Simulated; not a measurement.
Consider the formal exchange of groups at a Ga–B bond: `C[B]([GaH2])CO` + CH₃SH → `[SH][GaH2]` + `CB(C)CO`.

Computed with an electronic-structure code on PBE0-D4/def2-TZVP structures; ΔE is electronic, products minus reactants. CCSD(T)/CBS adds triple-zeta CCSD(T) − MP2 to the extrapolated MP2 energy (def2 sets, frozen cores). This one scheme is used for every species. Functionals use def2-TZVPP. B3LYP here is the variant with VWN-RPA as its local correlation; programs differ in this. For Ga outer-core shells are correlated without core-valence functions, which leaves a few kJ/mol of doubt a bond. Scalar relativity is left out up to krypton. Each species was taken in one conformer, which may not be the lowest. Close contacts that the SMILES don't draw, and that count in the energies: O···Ga 2.33 Å in `C[B]([GaH2])CO`.

```json
{"level": "PBE-D4", "ΔE (kcal/mol)": "-38.1", "difference from CCSD(T)/CBS": "0.6"}
{"level": "r2SCAN-D4", "ΔE (kcal/mol)": "-40.1", "difference from CCSD(T)/CBS": "-1.4"}
{"level": "PBE0-D4", "ΔE (kcal/mol)": "-39.1", "difference from CCSD(T)/CBS": "-0.4"}
{"level": "B3LYP-D4", "ΔE (kcal/mol)": "-39.3", "difference from CCSD(T)/CBS": "-0.6"}
{"level": "ωB97X-V", "ΔE (kcal/mol)": "-38.7", "difference from CCSD(T)/CBS": "0.0"}
{"level": "ωB97M-V", "ΔE (kcal/mol)": "-39.2", "difference from CCSD(T)/CBS": "-0.5"}
{"level": "B2PLYP", "ΔE (kcal/mol)": "-40.0", "difference from CCSD(T)/CBS": "-1.3"}
{"level": "PBE", "ΔE (kcal/mol)": "-38.5", "difference from CCSD(T)/CBS": "0.2"}
{"level": "r2SCAN", "ΔE (kcal/mol)": "-40.2", "difference from CCSD(T)/CBS": "-1.5"}
{"level": "PBE0", "ΔE (kcal/mol)": "-39.4", "difference from CCSD(T)/CBS": "-0.7"}
{"level": "B3LYP", "ΔE (kcal/mol)": "-40.0", "difference from CCSD(T)/CBS": "-1.3"}
{"level": "HF/def2-TZVPP", "ΔE (kcal/mol)": "-42.2", "difference from CCSD(T)/CBS": "-3.5"}
{"level": "MP2/def2-TZVPP", "ΔE (kcal/mol)": "-39.9", "difference from CCSD(T)/CBS": "-1.2"}
{"level": "SCS-MP2/def2-TZVPP", "ΔE (kcal/mol)": "-39.1", "difference from CCSD(T)/CBS": "-0.4"}
{"level": "CCSD/def2-TZVPP", "ΔE (kcal/mol)": "-38.9", "difference from CCSD(T)/CBS": "-0.2"}
{"level": "CCSD(T)/def2-TZVPP", "ΔE (kcal/mol)": "-38.6", "difference from CCSD(T)/CBS": "0.1"}
{"level": "HF/def2-QZVPP", "ΔE (kcal/mol)": "-42.4", "difference from CCSD(T)/CBS": "-3.7"}
{"level": "MP2/def2-QZVPP", "ΔE (kcal/mol)": "-40.1", "difference from CCSD(T)/CBS": "-1.4"}
{"level": "SCS-MP2/def2-QZVPP", "ΔE (kcal/mol)": "-39.4", "difference from CCSD(T)/CBS": "-0.7"}
{"level": "HF/CBS(def2)", "ΔE (kcal/mol)": "-42.4", "difference from CCSD(T)/CBS": "-3.7"}
{"level": "MP2/CBS(def2)", "ΔE (kcal/mol)": "-40.1", "difference from CCSD(T)/CBS": "-1.4"}
{"level": "CCSD/CBS(def2)", "ΔE (kcal/mol)": "-39.1", "difference from CCSD(T)/CBS": "-0.4"}
{"level": "CCSD(T)/CBS", "ΔE (kcal/mol)": "-38.7", "difference from CCSD(T)/CBS": "0"}
```

Largest T1 diagnostic among the species: 0.013.

In def2-TZVPP, CCSD(T) changes the Hartree–Fock value by +3.6 kcal/mol (the triples alone add +0.3 kcal/mol) and MP2 changes it by +2.3 kcal/mol. The D4 term adds +0.7 kcal/mol with B3LYP and +0.4 kcal/mol with PBE0; it sums over pairs of atoms, weighted by their polarisabilities, and B3LYP, whose exchange is more repulsive, gets the larger term. From PBE to PBE0 (25 % exact exchange), in def2-TZVPP and without D4, ΔE moves by −1.0 kcal/mol.

CCSD(T)/CBS has its own doubt, a few kJ/mol and more with outer-core shells, so smaller differences from it don't rank the levels.

Wall times of runs on species here (5 to 14 atoms): PBE0-D4/def2-TZVPP single point (4 runs), 0.35 to 4.8 s each on 2 to 4 threads, plus one NVIDIA H100 GPU for one of the runs; B3LYP-D4/def2-TZVPP single point (4 runs), 0.5 to 8 s each on 2 to 4 threads, plus one NVIDIA H100 GPU for one of the runs; B97M-V/def2-TZVPP single point (3 runs), 0.9 to 5.5 s each on 2 to 4 threads, plus one NVIDIA H100 GPU for one of the runs; MP2/def2-QZVPP single point (3 runs), 3.7 to 49 s each on 2 to 4 threads, plus one NVIDIA H100 GPU for one of the runs; CCSD(T)/def2-QZVPP single point, 14 s on 4 threads; PBE0-D4/def2-TZVP relaxation (4 runs), 2.7 s to 1.7 min each on 2 to 4 threads, plus one NVIDIA H100 GPU for one of the runs. They ran on various AMD EPYC, Arm Neoverse and Intel Xeon processors (where recorded). Some hosts and some GPUs were shared, and the program was a development build.
